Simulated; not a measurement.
Sg+, configuration [Rn] 5f14 6d3 7s2 (the NIST ground configuration).

Calculated with a radial shooting solver on a logarithmic mesh with Libxc functionals: Dirac Kohn-Sham, LDA (Slater exchange, Perdew-Wang correlation), spin-unpolarised, spherical densities, point nucleus; open shells are shared between the two j in proportion to 2j + 1; speed of light set to 205.554 atomic units (1.5 times the physical value, a model run).

Energy parts (hartree):
total: -37636.2076
kinetic: 41589.1573
electron-nucleus: -92890.4820
Hartree: 14226.7436
exchange-correlation: -561.6266

Orbitals (lengths in bohr, moments of r in powers of bohr; <r^-3> diverges for s and p1/2; r(max) is where P^2 peaks; r(90%) holds 90 % of the orbital's charge):
1s1/2: occ. 2; eigenvalue (hartree) -5345.805; r(max) 0.008125; r(90%) 0.0234; small-component weight 7.07e-02
2s1/2: occ. 2; eigenvalue (hartree) -992.6120; r(max) 0.04594; r(90%) 0.0831; small-component weight 1.65e-02
2p1/2: occ. 2; eigenvalue (hartree) -963.7064; r(max) 0.03408; r(90%) 0.0727; small-component weight 1.66e-02
2p3/2: occ. 4; eigenvalue (hartree) -867.0262; r(max) 0.03831; <r^-3> 50050; r(90%) 0.0791; small-component weight 1.52e-02
3s1/2: occ. 2; eigenvalue (hartree) -262.4150; r(max) 0.1259; r(90%) 0.197; small-component weight 5.85e-03
3p1/2: occ. 2; eigenvalue (hartree) -248.3521; r(max) 0.1169; r(90%) 0.190; small-component weight 5.84e-03
3p3/2: occ. 4; eigenvalue (hartree) -225.5705; r(max) 0.1251; <r^-3> 12330; r(90%) 0.201; small-component weight 5.42e-03
3d3/2: occ. 4; eigenvalue (hartree) -201.2967; r(max) 0.09604; <r^-3> 2260; r(90%) 0.179; small-component weight 5.39e-03
3d5/2: occ. 6; eigenvalue (hartree) -195.7756; r(max) 0.09838; <r^-3> 1940; r(90%) 0.182; small-component weight 5.27e-03
4s1/2: occ. 2; eigenvalue (hartree) -71.97068; r(max) 0.2730; r(90%) 0.404; small-component weight 2.23e-03
4p1/2: occ. 2; eigenvalue (hartree) -65.23505; r(max) 0.2683; r(90%) 0.404; small-component weight 2.18e-03
4p3/2: occ. 4; eigenvalue (hartree) -58.91940; r(max) 0.2835; <r^-3> 3454; r(90%) 0.426; small-component weight 2.02e-03
4d3/2: occ. 4; eigenvalue (hartree) -47.19722; r(max) 0.2695; <r^-3> 601.7; r(90%) 0.424; small-component weight 1.93e-03
4d5/2: occ. 6; eigenvalue (hartree) -45.76929; r(max) 0.2741; <r^-3> 509.0; r(90%) 0.431; small-component weight 1.89e-03
4f5/2: occ. 6; eigenvalue (hartree) -29.73227; r(max) 0.2259; <r^-3> 138.9; r(90%) 0.416; small-component weight 1.74e-03
4f7/2: occ. 8; eigenvalue (hartree) -29.29273; r(max) 0.2279; <r^-3> 133.6; r(90%) 0.419; small-component weight 1.72e-03
5s1/2: occ. 2; eigenvalue (hartree) -17.08902; r(max) 0.5431; r(90%) 0.794; small-component weight 8.02e-04
5p1/2: occ. 2; eigenvalue (hartree) -14.22618; r(max) 0.5527; r(90%) 0.822; small-component weight 7.55e-04
5p3/2: occ. 4; eigenvalue (hartree) -12.51010; r(max) 0.5825; <r^-3> 935.4; r(90%) 0.868; small-component weight 6.89e-04
5d3/2: occ. 4; eigenvalue (hartree) -7.77568; r(max) 0.6077; <r^-3> 142.8; r(90%) 0.950; small-component weight 5.89e-04
5d5/2: occ. 6; eigenvalue (hartree) -7.44131; r(max) 0.6177; <r^-3> 119.5; r(90%) 0.967; small-component weight 5.71e-04
6s1/2: occ. 2; eigenvalue (hartree) -2.82551; r(max) 1.127; r(90%) 1.74; small-component weight 1.94e-04
6p1/2: occ. 2; eigenvalue (hartree) -1.94716; r(max) 1.211; r(90%) 1.94; small-component weight 1.59e-04
5f5/2: occ. 6; eigenvalue (hartree) -1.79079; r(max) 0.6869; <r^-3> 21.52; r(90%) 1.27; small-component weight 3.75e-04
5f7/2: occ. 8; eigenvalue (hartree) -1.72489; r(max) 0.6931; <r^-3> 20.46; r(90%) 1.29; small-component weight 3.68e-04
6p3/2: occ. 4; eigenvalue (hartree) -1.66013; r(max) 1.292; <r^-3> 152.7; r(90%) 2.09; small-component weight 1.38e-04
6d3/2: occ. 1.2; eigenvalue (hartree) -0.52890; r(max) 1.643; <r^-3> 12.38; r(90%) 3.10; small-component weight 6.77e-05
6d5/2: occ. 1.8; eigenvalue (hartree) -0.50062; r(max) 1.686; <r^-3> 10.03; r(90%) 3.19; small-component weight 6.37e-05
7s1/2: occ. 2; eigenvalue (hartree) -0.44791; r(max) 2.782; r(90%) 4.53; small-component weight 2.84e-05
7p1/2: occ. 0; eigenvalue (hartree) -0.28478; r(max) 3.322; r(90%) 5.53; small-component weight 1.89e-05
7p3/2: occ. 0; eigenvalue (hartree) -0.25635; r(max) 3.572; <r^-3> 15.31; r(90%) 5.91; small-component weight 1.67e-05
6f5/2: occ. 0; eigenvalue (hartree) -0.03851; r(max) 9.087; <r^-3> 0.01255; r(90%) 18.6; small-component weight 1.31e-06
6f7/2: occ. 0; eigenvalue (hartree) -0.03848; r(max) 9.112; <r^-3> 0.01237; r(90%) 18.6; small-component weight 1.30e-06

The highest occupied level is 7s1/2 at -12.188 eV. The density falls to 0.001 e/bohr^3 at r = 4.65 bohr.

The calculation behind this took 0.32 s of wall time on one thread (processor not recorded).
